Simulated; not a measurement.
Species: CH₈BN₂O (charge +1, singlet). It need not be the lowest isomer of its formula. 
Structure (B3LYP-D3(BJ)/def2-TZVP minimum search):
```
B
N 1 1.3856
H 2 1.0061 1 125.54
H 2 1.0077 3 112.64 1 -171.08
N 1 1.3880 2 131.38 3 -159.23
H 5 1.0071 1 124.79 2 -156.15
H 5 1.0076 6 112.69 1 -169.25
O 1 1.5035 2 115.60 3 20.70
H 8 0.9692 1 116.14 2 -144.51
C 8 1.4814 9 114.16 1 -162.26
H 10 1.0839 8 105.81 9 -162.58
H 10 1.0850 11 111.00 8 -115.34
H 10 1.0862 11 112.35 12 -126.27
```
Charge +1, spin multiplicity 1.

Total electronic energies in hartree. Cores are frozen in the correlated levels unless marked. No spin-orbit coupling. No relativistic terms. Basis-set limits of correlation are two-point, X^-3; Hartree-Fock from the larger set. [CCSD(T)-MP2]/basis is that difference in the basis named.

```csv
level,program,energy (Eh)
RI-HF/cc-pVTZ,unnamed code,-250.95065
RI-HF/cc-pVQZ,unnamed code,-250.96903
PBE/def2-TZVPD,unnamed code,-252.13494
revPBE-D4/def2-TZVPD,unnamed code + dftd4,-252.39142
PBE0/STO-3G,unnamed code,-248.87310
PBE0/6-31G*,unnamed code,-252.04128
PBE0-D4/def2-TZVP,unnamed code + dftd4,-252.16263
PBE0/def2-TZVPD,unnamed code,-252.15836
BHLYP-D4/def2-TZVPD,unnamed code + dftd4,-252.32437
CAM-B3LYP-D3(BJ)/def2-TZVPD,unnamed code + dftd3,-252.34850
wB97X-V/def2-TZVPD,unnamed code,-252.37352
B2GP-PLYP-D4/def2-TZVPD,unnamed code + dftd4,-252.20299
B2PLYP-D4/def2-TZVPD,unnamed code + dftd4,-252.25313
MP2/STO-3G,unnamed code,-247.94851
"MP2/CBS(cc-pVTZ,cc-pVQZ)",unnamed code,-252.0127
RI-MP2/cc-pVTZ,unnamed code,-251.88187
RI-MP2/cc-pVQZ,unnamed code,-251.96505
SCS-MP2/STO-3G,unnamed code,-247.96517
CCSD(T)/6-31G*,unnamed code,-251.60246
CCSD(T)/cc-pVTZ,unnamed code,-251.95427
CCSD(T) with core electrons/cc-pwCVTZ,unnamed code,-252.21910
"RI-MP2/CBS(cc-pVTZ,cc-pVQZ)+[CCSD(T)-MP2]/cc-pVDZ",unnamed code,-252.0813
"CCSD(T)/CBS(cc-pVTZ,cc-pVQZ)",unnamed code,-252.0747
```

Totals of different functionals don't rank their quality; only differences between species are comparable.
